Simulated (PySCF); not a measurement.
Isomers of CH5NSi2. Gas-phase values, no solvent. One relaxed conformer stands for each flexible species; it need not be the lowest. Strings in code marks are SMILES.

The four lowest singlet excitations (Tamm–Dancoff). Computed with B3LYP-D3(BJ)/def2-TZVP (PySCF 2.14.0). B3LYP has the VWN-RPA correlation part, as in Gaussian. Excitations are Tamm–Dancoff values on a coarser integration grid. The basis has no diffuse functions, so Rydberg states are missing or too high.

| state | energy (eV) | wavelength (nm) | oscillator strength |
|---|---|---|---|
| S1 | 3.08 | 402 | 0.000 |
| S2 | 4.37 | 284 | 0.003 |
| S3 | 4.81 | 258 | 0.002 |
| S4 | 4.91 | 252 | 0.059 |

Task: Identify which member gives these states.
A) `N=C=[SiH][SiH3]`
B) `C1N=[SiH][SiH2]1`
C) `C1=[SiH][SiH2]N1`
D) `[SiH2]=CN=[SiH2]` (Si–C–N–Si torsion 180°)

Result: B, `C1N=[SiH][SiH2]1`
